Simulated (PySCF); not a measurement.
Field gradients from PBE0/pcSseg-1 densities (PySCF, non-relativistic) at GFN2-xTB geometries, isolated species, one conformer each; χzz is the principal value of largest magnitude, with Q(17O) = −0.0256 b, Q(35Cl) = −0.0817 b. GFN2-xTB bond lengths can be off by several hundredths of an ångström, more for odd bonds, and the gradients follow them. With a basis this small, the couplings can be 20 % off.

Q: These 17O couplings (χzz in MHz, η) are listed in rising order: (-10.96, 0.89); (-10.21, 0.44); (-9.791, 0.44); (-8.978, 0.41); (-8.194, 0.13); (13.40, 0.67). Assign them to: O5 (oxygen singly bound to a carbonyl carbon) in `[CH3:1][O:2][Si@H:3]([Cl:4])[O:5][C:6]([CH3:7])=[O:8]`; O6 (cyclic ether oxygen) in `[CH3:1][Si:2]1([Cl:3])[O:4][CH2:5][O:6][CH2:7][O:8]1`; O8 (silyl ether oxygen) in `[Cl:1][Si@H:2]1[O:3][CH2:4][CH2:5][O:6][CH2:7][O:8]1`; O6 (carbonyl oxygen) in `[CH3:1][O:2][Si:3]([Cl:4])([CH:5]=[O:6])[O:7][CH3:8]`; O1 (silanol oxygen) in `[OH:1][Si@H:2]1[O:3][CH2:4][C@H:5]([Cl:6])[CH2:7][O:8]1`; O5 (silyl ether oxygen) in `[CH3:1][O:2][C@@H:3]1[CH2:4][O:5][Si@H:6]([Cl:7])[O:8]1`.

A: -10.96 MHz, η 0.89: O6 (cyclic ether oxygen) in `[CH3:1][Si:2]1([Cl:3])[O:4][CH2:5][O:6][CH2:7][O:8]1`; -10.21 MHz, η 0.44: O5 (silyl ether oxygen) in `[CH3:1][O:2][C@@H:3]1[CH2:4][O:5][Si@H:6]([Cl:7])[O:8]1`; -9.791 MHz, η 0.44: O8 (silyl ether oxygen) in `[Cl:1][Si@H:2]1[O:3][CH2:4][CH2:5][O:6][CH2:7][O:8]1`; -8.978 MHz, η 0.41: O1 (silanol oxygen) in `[OH:1][Si@H:2]1[O:3][CH2:4][C@H:5]([Cl:6])[CH2:7][O:8]1`; -8.194 MHz, η 0.13: O5 (oxygen singly bound to a carbonyl carbon) in `[CH3:1][O:2][Si@H:3]([Cl:4])[O:5][C:6]([CH3:7])=[O:8]`; 13.40 MHz, η 0.67: O6 (carbonyl oxygen) in `[CH3:1][O:2][Si:3]([Cl:4])([CH:5]=[O:6])[O:7][CH3:8]`.

Question: Rank these 35Cl sites by the size of the quadrupole coupling, smallest first.
A. The silicon-bound chlorine of `Cl[Si@H]1OCCOCO1`
B. The silicon-bound chlorine of `CO[Si](Cl)(C=O)OC`
C. The alkyl chlorine of `O[Si@H]1OC[C@H](Cl)CO1`

Answer: B (36.19 MHz), A (38.43 MHz), C (74.72 MHz).

All sites together:

```tsv
nucleus	site	Vzz (au)	η	χzz (MHz)
17O	O5 (oxygen singly bound to a carbonyl carbon) in [CH3:1][O:2][Si@H:3]([Cl:4])[O:5][C:6]([CH3:7])=[O:8]	1.362	0.13	-8.194
17O	O6 (cyclic ether oxygen) in [CH3:1][Si:2]1([Cl:3])[O:4][CH2:5][O:6][CH2:7][O:8]1	1.822	0.89	-10.96
17O	O8 (silyl ether oxygen) in [Cl:1][Si@H:2]1[O:3][CH2:4][CH2:5][O:6][CH2:7][O:8]1	1.628	0.44	-9.791
17O	O6 (carbonyl oxygen) in [CH3:1][O:2][Si:3]([Cl:4])([CH:5]=[O:6])[O:7][CH3:8]	-2.228	0.67	13.40
17O	O1 (silanol oxygen) in [OH:1][Si@H:2]1[O:3][CH2:4][C@H:5]([Cl:6])[CH2:7][O:8]1	1.493	0.41	-8.978
17O	O5 (silyl ether oxygen) in [CH3:1][O:2][C@@H:3]1[CH2:4][O:5][Si@H:6]([Cl:7])[O:8]1	1.697	0.44	-10.21
35Cl	the silicon-bound chlorine of Cl[Si@H]1OCCOCO1	2.002	0.01	-38.43
35Cl	the silicon-bound chlorine of CO[Si](Cl)(C=O)OC	1.885	0.06	-36.19
35Cl	the alkyl chlorine of O[Si@H]1OC[C@H](Cl)CO1	3.892	0.02	-74.72
```

Timing: 6 timed runs behind this (PBE0/pcSseg-1 NMR shielding; inputs of 15 atoms) needed 52 to 67 s of wall time each (median 60 s), on one thread of Arm Neoverse N1. The hosts were shared with other jobs, which can slow a run.
